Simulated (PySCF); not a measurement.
Below is a simulated gas-phase C 1s photoelectron spectrum of `C=C(C)CCB(C)C`.

Every computed line was given a Gaussian of 0.5 eV full width at half maximum and an area set by the number of equivalent atoms; the highest printed point is 100. Method used: delta-SCF UKS SCAN, pcX-2 on the ionised atom, pcseg-1 elsewhere, spin-free X2C in PySCF.

binding energy (eV), intensity and a bar:
```
    288.9          0 
    289.0          1 
    289.1          3 #
    289.2          8 ##
    289.3         18 #####
    289.4         35 ##########
    289.5         57 #################
    289.6         81 ########################
    289.7         97 #############################
    289.8        100 ##############################
    289.9         89 ###########################
    290.0         74 ######################
    290.1         65 ###################
    290.2         66 ####################
    290.3         71 #####################
    290.4         74 ######################
    290.5         68 ####################
    290.6         54 ################
    290.7         38 ###########
    290.8         23 #######
    290.9         12 ###
    291.0          5 #
    291.1          2 
    291.2          0 
    291.3          0
```

Problem. How many maxima does the curve show, and how many computed lines lie under it?

Solution. The curve has 2 maxima (at 289.8 and 290.4 eV). Under it lie 6 lines from 6 inequivalent carbon sites. At this width some lines have no maximum of their own.

Problem. Decompose the envelope and assign each component. Numbering: `[CH2:1]=[C:2]([CH3:3])[CH2:4][CH2:5][B:6]([CH3:7])[CH3:8]`.

Solution. 
```
position (eV)  relative area  line  atoms                      environment
       289.58              1  C 1s     C1             terminal =CH2 carbon
       289.73              1  C 1s     C5        sp3 carbon bound to boron
       289.84              2  C 1s  C7/C8        sp3 carbon bound to boron
       290.32              1  C 1s     C2  fully substituted alkene carbon
       290.36              1  C 1s     C4                   allylic carbon
       290.59              1  C 1s     C3                   allylic carbon
```

Problem. What are the centre and the root-mean-square width of the whole band?

Solution. The area-weighted mean of the lines is 290.04 eV. Their own spread about it is 0.35 eV (rms) and each Gaussian has σ = 0.5/2.355 = 0.21 eV; the variances add, which gives 0.41 eV.

Lowest listed C 1s: C1, bonded to C (double bond) and 2 H. Highest, 1.01 eV above it: C3, bonded to C and 3 H. Summing the Pauling electronegativity differences to the bonded atoms, each weighted by its formal bond order, gives -0.70 for the lowest site and -1.05 for the highest; the largest sum, 0.00, belongs to C2, 0.27 eV below the top. The smallest sum, -1.56, belongs to C7/C8, 0.26 eV above the lowest. The values 290.32 and 290.36 eV lie too close for their order to be trusted.

No satellites, vibrations or lifetime broadening are included. Topologically equivalent atoms share the value of their first member; where this conformer doesn't relate them by symmetry, their own values could differ. The unrestricted hole states depart most from a pure doublet (⟨S²⟩ = 0.75; over 0.85 named) for C 1s of C2 (0.87), which makes this value less certain. One conformer (not necessarily the lowest) at the PBE0-D3(BJ)/def2-SVP geometry, without solvent, vibrations or thermal averaging.

On an Intel Xeon at 2.50 GHz with one thread (shared host), this took 8.8 min of wall time and 0.69 GiB of memory at its peak.

Shape of the structure used: `[CH2:1]=[C:2]([CH3:3])[CH2:4][CH2:5][B:6]([CH3:7])[CH3:8]`: C1–C2–C4–C5 120°, C2–C4–C5–B6 76°, C4–C5–B6–C7 -147°.
